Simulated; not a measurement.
Results of a calculation; reference values are marked as such.
Species: Eu3+. Configuration: [Xe] 4f6. Level of theory: Dirac Kohn-Sham, BP86, spin-unpolarised, spherical densities, point nucleus; open shells fill j = l - 1/2 first (a radial shooting solver on a logarithmic mesh with Libxc functionals).

Unscreened Slater integrals over Kohn-Sham orbitals (eV). Large and small components are both included. Empty in this configuration: 4f7/2.

F0(4f5/2,4f5/2): 28.978
F2(4f5/2,4f5/2): 13.599
F4(4f5/2,4f5/2): 8.4959
F0(4f5/2,5p3/2): 18.512
F2(4f5/2,5p3/2): 6.4532
G2(4f5/2,5p3/2): 3.3963
G4(4f5/2,5p3/2): 2.6219
F0(4f5/2,5p1/2): 19.328
G2(4f5/2,5p1/2): 3.8894
F0(4f5/2,5s1/2): 20.911
G3(4f5/2,5s1/2): 4.0716
F0(4f5/2,4f7/2): 28.809
F2(4f5/2,4f7/2): 13.512
F4(4f5/2,4f7/2): 8.4405
G2(4f5/2,4f7/2): 13.485
G4(4f5/2,4f7/2): 8.4242
G6(4f5/2,4f7/2): 6.0501
F0(5p3/2,5p3/2): 15.491
F2(5p3/2,5p3/2): 8.3857
F0(5p3/2,5p1/2): 15.892
G2(5p3/2,5p1/2): 8.5195
F0(5p3/2,5s1/2): 16.614
G1(5p3/2,5s1/2): 11.005
F0(5p3/2,4f7/2): 18.468
F2(5p3/2,4f7/2): 6.4939
G2(5p3/2,4f7/2): 3.4633
G4(5p3/2,4f7/2): 2.6657
F0(5p1/2,5p1/2): 16.337
F0(5p1/2,5s1/2): 17.144
G1(5p1/2,5s1/2): 11.774
F0(5p1/2,4f7/2): 19.279
G4(5p1/2,4f7/2): 3.0121
F0(5s1/2,5s1/2): 18.115
F0(5s1/2,4f7/2): 20.850
G3(5s1/2,4f7/2): 4.1269
F0(4f7/2,4f7/2): 28.643
F2(4f7/2,4f7/2): 13.429
F4(4f7/2,4f7/2): 8.3869
F6(4f7/2,4f7/2): 6.0227

The run behind this took 0.11 s (wall time) on one thread (processor not recorded).
